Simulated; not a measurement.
Mt72+, 37 electrons, occupied as [Kr] 5s1 (not the ground configuration). Method: Dirac Kohn-Sham, LDA (Slater exchange, Perdew-Wang correlation), spin-unpolarised, spherical densities, point nucleus; computed with a radial shooting solver on a logarithmic mesh with Libxc functionals.

Normalised radial functions P(r) = r R(r) (large component), r in bohr:

```
   r/bohr * 3d5/2, o 4s1/2 (the largest magnitude, 3.09, reaches the edge; | marks zero, & curves that meet)
 0.001417                             *     o
 0.001816                             *     o
 0.002327                             *      o
 0.002982                             *      o
 0.003821                             *      o
 0.004897                             *     o
 0.006275                             *    o
 0.008042                             *  o
  0.01031                             |&
  0.01321                          o  |*
  0.01692                       o     | *
  0.02169                    o        |   *
  0.02779                   o         |      *
  0.03561                      o      |         *
  0.04563                            o|              *
  0.05848                             |      o             *
  0.07494                             |            o           *
   0.0968                             |           o              *
    0.124                             | o                     *
    0.159                 o           |                *
   0.2037       o                     |        *
    0.261         o                   |   *
   0.3345                  o          |*
   0.4286                          o  *
   0.5493                            o*
   0.7039                             &
    0.902                             &
    1.156                             &
```

3d5/2: eigenvalue -10253.2 eV, 0 radial nodes, <r> = 0.112 bohr, 90 % of the charge inside 0.171 bohr. 4s1/2: eigenvalue -6756.8 eV, 3 radial nodes at r = 0.0108, 0.0477, 0.129 bohr, <r> = 0.222 bohr, 90 % of the charge inside 0.316 bohr.

Timing: the calculation behind this took 0.09 s of wall time on one thread (processor not recorded).
